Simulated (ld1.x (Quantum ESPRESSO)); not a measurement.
## europium (Eu) RRKJ: all-electron and pseudo phase curves

ld1.x (Quantum ESPRESSO) 7.5 input, shortened:

```
&input
   title='Eu', zed=63., rel=1, dft='PBE', iswitch=3,
   config='[Xe] 4f7 5d0 6s0 6p0'
 /
 &inputp
   pseudotype=2, tm=.false., rho0=0.02, lloc=0,
   nlcc=.false.
 /
3
5P  2  1   6.00   0.00  1.80  1.80  0.0
5D  3  2   0.00   0.00  2.25  2.25  0.0
5S  1  0   2.00   0.00  2.20  2.20  0.0
 &test
   configts(1)='5s2 5p6 5d0 6s0 6p0'
 /
```

The phase is arctan(r·u′/u) with u = r·R(r), unwrapped; energies in Ry, scanned from -6 to 5 Ry. A pole is an energy at which the radial function vanishes at the test radius. The pseudo phase is shifted by a multiple of π to meet the all-electron one at the reference energy, and phase errors are pseudo minus all-electron; the curves can meet again beyond the range given. Levels narrower than the energy grid can be missing from the lists of poles.

```tsv
channel	radius (bohr)	reference energy (Ry)	poles, all-electron	poles, pseudo	unbroken range about the reference energy with phases within 0.05 rad	phase error 1 Ry above the reference energy (rad)
s	2.46	-4.28	-4.02, 4.48	-4.03, 1.81	below -2.1	-0.012
p	2.46	-2.74	-2.18	-2.18	below 1.0	+0.001
d	2.46	-1.00	0.59	0.58	below 3.6	-0.001
```

Phases in the d channel:

| E (Ry) | all-electron | pseudo |
| --- | --- | --- |
| -6.00 | 1.381 | 1.381 |
| -5.74 | 1.375 | 1.375 |
| -5.48 | 1.369 | 1.369 |
| -5.22 | 1.362 | 1.362 |
| -4.96 | 1.354 | 1.354 |
| -4.70 | 1.345 | 1.345 |
| -4.44 | 1.335 | 1.335 |
| -4.18 | 1.324 | 1.324 |
| -3.92 | 1.311 | 1.311 |
| -3.66 | 1.295 | 1.295 |
| -3.40 | 1.277 | 1.276 |
| -3.14 | 1.254 | 1.253 |
| -2.88 | 1.225 | 1.224 |
| -2.62 | 1.187 | 1.187 |
| -2.36 | 1.135 | 1.135 |
| -2.10 | 1.060 | 1.059 |
| -1.84 | 0.939 | 0.939 |
| -1.58 | 0.724 | 0.724 |
| -1.32 | 0.301 | 0.300 |
| -1.06 | -0.380 | -0.380 |
| -0.80 | -0.921 | -0.921 |
| -0.54 | -1.201 | -1.202 |
| -0.28 | -1.353 | -1.353 |
| -0.02 | -1.446 | -1.446 |
| 0.24 | -1.509 | -1.510 |
| 0.50 | -1.557 | -1.558 |
| 0.76 | -1.596 | -1.597 |
| 1.02 | -1.629 | -1.631 |
| 1.28 | -1.659 | -1.661 |
| 1.54 | -1.688 | -1.690 |
| 1.80 | -1.717 | -1.720 |
| 2.06 | -1.748 | -1.752 |
| 2.32 | -1.782 | -1.788 |
| 2.58 | -1.823 | -1.831 |
| 2.84 | -1.872 | -1.883 |
| 3.10 | -1.936 | -1.953 |
| 3.36 | -2.025 | -2.052 |
| 3.62 | -2.158 | -2.204 |
| 3.88 | -2.372 | -2.458 |
| 4.14 | -2.734 | -2.884 |
| 4.40 | -3.257 | -3.435 |
| 4.66 | -3.740 | -3.869 |
| 4.92 | -4.048 | -4.128 |

The run behind this took 2.2 s (wall time) on one thread (processor not recorded).
